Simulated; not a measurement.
The numbers below are computed, except where a source is named.
Mt11+, 98 electrons, occupied as [Xe] 4f14 5d10 5f14 6s1 6p5 (not the ground configuration). Code: a radial shooting solver on a logarithmic mesh with Libxc functionals. Model: scalar-relativistic Kohn-Sham, LDA (Slater exchange, Perdew-Wang correlation), spin-polarised, spherical densities, finite nucleus; open shells are filled with parallel spins first (spin-orbit coupling, left out, can overturn this in heavy ions); Fermi nuclear charge, rms radius 6.02 fm (estimated from 0.836 A^(1/3) + 0.57 fm).

Normalised radial functions P(r) = r R(r), r in bohr:

r,6s down,5f up,5f down
0.001247,0.1529,0.0000,0.0000
0.001663,0.1704,0.0000,0.0000
0.0022,0.1845,0.0000,0.0000
0.002935,0.1927,0.0000,0.0000
0.003883,0.1900,0.0000,0.0000
0.005179,0.1702,0.0000,0.0000
0.006853,0.1281,0.0001,0.0001
0.00914,0.0562,0.0004,0.0004
0.01219,-0.0435,0.0010,0.0010
0.01613,-0.1542,0.0026,0.0026
0.02151,-0.2487,0.0069,0.0069
0.02846,-0.2706,0.0171,0.0172
0.03796,-0.1673,0.0415,0.0416
0.05023,0.0594,0.0918,0.0922
0.067,0.3125,0.1905,0.1912
0.08864,0.3642,0.3467,0.3480
0.1182,0.0597,0.5525,0.5546
0.1564,-0.3935,0.7116,0.7142
0.2086,-0.4693,0.6691,0.6714
0.2761,0.0961,0.2902,0.2908
0.3682,0.7025,-0.3923,-0.3944
0.4872,0.4298,-1.0290,-1.0332
0.6498,-0.5882,-1.2876,-1.2909
0.8597,-1.2384,-1.0867,-1.0851
1.147,-1.0381,-0.6509,-0.6463
1.517,-0.4786,-0.2748,-0.2721
2.024,-0.1121,-0.0697,-0.0693
2.677,-0.0125,-0.0098,-0.0098
3.571,-0.0005,-0.0005,-0.0005

6s down (empty): eigenvalue -276.86 eV, 5 radial nodes at r = 0.0108, 0.0471, 0.123, 0.266, 0.555 bohr, <r> = 0.967 bohr, 90 % of the charge inside 1.35 bohr. 5f up: eigenvalue -219.55 eV, 1 radial node at r = 0.315 bohr, <r> = 0.750 bohr, 90 % of the charge inside 1.13 bohr. 5f down: eigenvalue -218.56 eV, 1 radial node at r = 0.315 bohr, <r> = 0.748 bohr, 90 % of the charge inside 1.12 bohr.

Run time: the run behind this took 0.32 s on one thread (processor not recorded).
